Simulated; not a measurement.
A set of 12 reactions (ligand exchange), with CCSD(T)/CBS values in kJ/mol:

| reaction | ΔE |
| --- | --- |
| `Cl[SiH2]BBr` + `O[SiH](Cl)Cl` → `Cl[SiH2]O[SiH](Cl)Cl` + `BBr` | -132.4 |
| `CB(N)CCl` + `BN` → `BNB(C)N` + `CCl` | -70.4 |
| `C[O][GeH]([CH3])[NH]C(C)(C)C` + H₂S → `C[O][GeH]([CH3])[SH]` + `CC(C)(C)N` | -37.0 |
| `NN([SiH3])[SiH3]` + `CS[Si]O` → `CS[Si]O[SiH3]` + `NN[SiH3]` | -36.6 |
| `C[SiH](N)[SeH]` + H–F → `N[SiH](F)[SeH]` + CH₄ | -147.6 |
| `[CH3][V](=[O])([Cl])[Cl]` + H–F → `[CH3][V](=[O])([F])[Cl]` + HCl | 3.0 |
| `C[CH](C)[Mg][Cl]` + H–F → `[F][Mg][Cl]` + `CCC` | -211.6 |
| `[NH2][Mo](=[O])(=[O])[F]` + `CNC` → `C[N](C)[Mo](=[O])(=[O])[F]` + NH₃ | -30.4 |
| `BBC` + NH₃ → `BBN` + CH₄ | -128.3 |
| `CO[SiH2]S[SiH3]` + `[SiH3]S` → `[SiH3]S[SiH2]S[SiH3]` + CH₃OH | 25.3 |
| `C=[C]([AlH2])S` + `O[SiH2][AlH2]` → `[AlH2][O][SiH2][AlH2]` + `C=CS` | -142.5 |
| `OBCBr` + `[SiH3]N[SiH3]` → `OBN([SiH3])[SiH3]` + `CBr` | -102.8 |

Computed with an electronic-structure code on PBE0-D4/def2-TZVP structures; ΔE is electronic, products minus reactants. CCSD(T)/CBS adds triple-zeta CCSD(T) − MP2 to the extrapolated MP2 energy (def2 sets, frozen cores). This one scheme is used for every species. DFT in def2-TZVPP. B3LYP here is the variant with VWN-RPA as its local correlation; programs differ in this. def2 core potentials past Kr. For Br, Ge, Mg, Mo, Se, V outer-core shells are correlated without core-valence functions, which leaves a few kJ/mol of doubt a bond. Scalar relativity is left out up to krypton. One conformer a species, not always the lowest.

Q: Give the mean, mean absolute and largest difference (level minus CCSD(T)/CBS, kJ/mol) for: r2SCAN-D4, PBE0-D4, B3LYP-D4, ωB97M-V, B2PLYP, PBE, B3LYP, HF/def2-TZVPP, MP2/def2-TZVPP, CCSD/def2-TZVPP, HF/def2-QZVPP, MP2/def2-QZVPP, MP2/CBS(def2), CCSD/CBS(def2). (An estimate is asked.)

A: the program gave:
| level | mean | mean absolute | largest |
| --- | --- | --- | --- |
| r2SCAN-D4 | -2.8 | 5.0 | -14.4 |
| PBE0-D4 | 1.1 | 5.6 | 14.4 |
| B3LYP-D4 | -3.3 | 4.6 | -12.2 |
| ωB97M-V | -1.3 | 3.9 | -14.3 |
| B2PLYP | -2.7 | 5.9 | 11.2 |
| PBE | 2.4 | 8.8 | 27.7 |
| B3LYP | -3.5 | 10.1 | -18.0 |
| HF/def2-TZVPP | -8.6 | 17.6 | -29.6 |
| MP2/def2-TZVPP | 0.2 | 4.2 | 22.5 |
| CCSD/def2-TZVPP | -0.9 | 4.0 | 9.5 |
| HF/def2-QZVPP | -9.7 | 18.8 | -35.3 |
| MP2/def2-QZVPP | -0.2 | 4.7 | 25.0 |
| MP2/CBS(def2) | 0.1 | 5.0 | 27.2 |
| CCSD/CBS(def2) | -1.0 | 3.1 | 6.2 |

The largest T1 diagnostic in the set is 0.031, for `[CH3][V](=[O])([Cl])[Cl]` (customary mark 0.02).

CCSD(T)/CBS is a level of theory with its own doubt, and the functionals carry their triple-zeta basis error, so these figures describe this set and don't rank the functionals.

Wall times of runs on species here (2 to 26 atoms): PBE0-D4/def2-TZVPP single point (44 runs), 0.15 to 16 s each on 2 to 6 threads, plus one NVIDIA H100 GPU for 5 of the runs; B97M-V/def2-TZVPP single point (37 runs), 0.45 to 18 s each on 2 to 6 threads, plus one NVIDIA H100 GPU for 2 of the runs; MP2/def2-QZVPP single point (30 runs), 4 to 48 s each on 2 to 6 threads, plus one NVIDIA H100 GPU for 5 of the runs; PBE0-D4/def2-TZVP vibrational analysis (35 runs), 1.2 s to 5.1 min each on 2 to 4 threads, plus one NVIDIA H100 GPU for one of the runs. They ran on various AMD EPYC, Arm Neoverse and Intel Xeon processors (where recorded). Some hosts and some GPUs were shared with other jobs. The program was a development build.
